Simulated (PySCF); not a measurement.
Level of theory: PBE0-D4/def2-TZVP run with PySCF. All species are isolated molecules in the gas phase. One relaxed conformer stands for a flexible species; it need not be the lowest. Delta-SCF ions had no search for a lower state. 

Reference species (SMILES): `C=N[SiH2]N` (neutral, multiplicity 1).

| Quantity | Value |
|---|---|
| vertical ionisation energy (Delta-SCF) | 9.05 eV |
| HOMO–LUMO gap | 6.16 eV |

Changed species: `C(/N)=[SiH]/N`.

Task: Give the shifts of the vertical ionisation energy (Delta-SCF) and HOMO–LUMO gap.

Result: the vertical ionisation energy (Delta-SCF) decreases by 2.13 eV, to 6.92 eV; the HOMO–LUMO gap falls by 2.18 eV, to 3.98 eV.
